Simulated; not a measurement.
Reaction (formal exchange of groups at a C–O bond): `O=CO[SiH2]CO` + `c1ccccc1` → `O=Cc1ccccc1` + `OC[SiH2]O`

Calculated with an electronic-structure code (gas phase, PBE0-D4/def2-TZVP geometries, no zero-point term in ΔE). CBS: MP2 limit from def2 TZ/QZ plus the TZ coupled-cluster correction, frozen cores. DFT in def2-TZVPP. B3LYP here is the variant with VWN-RPA as its local correlation; programs differ in this. Each species was taken in one conformer, which may not be the lowest.

**Question.** Is it downhill or uphill in electronic energy at CCSD(T)/CBS, and by how much? (Estimate.)

**Answer.** The program gave: Uphill: ΔE = +4.6 kcal/mol.

**Question.** What do these levels give: r2SCAN-D4, PBE0-D4, B3LYP-D4, ωB97X-V, ωB97M-V, B2PLYP, PBE, HF/def2-TZVPP, MP2/def2-QZVPP, SCS-MP2/def2-QZVPP, HF/CBS(def2), MP2/CBS(def2)? (Best estimate.)

**Answer.** The calculation gave: r2SCAN-D4 5.1, PBE0-D4 5.0, B3LYP-D4 5.2, ωB97X-V 6.5, ωB97M-V 6.0, B2PLYP 5.3, PBE 4.8, HF/def2-TZVPP 8.2, MP2/def2-QZVPP 4.0, SCS-MP2/def2-QZVPP 4.5, HF/CBS(def2) 8.3, MP2/CBS(def2) 3.8 kcal/mol.

Largest T1 diagnostic among the species: 0.014.

In def2-TZVPP, CCSD(T) changes the Hartree–Fock value by −3.1 kcal/mol (the triples alone add −0.4 kcal/mol) and MP2 changes it by −4.0 kcal/mol.

Wall times of runs on species here: CCSD(T)/def2-TZVPP single point (4 runs), 21 s to 5.6 min each. They ran on 2 to 4 threads of various AMD EPYC and Arm Neoverse processors, plus one NVIDIA H100 GPU for one of the runs. Shared hosts and GPUs; development build.
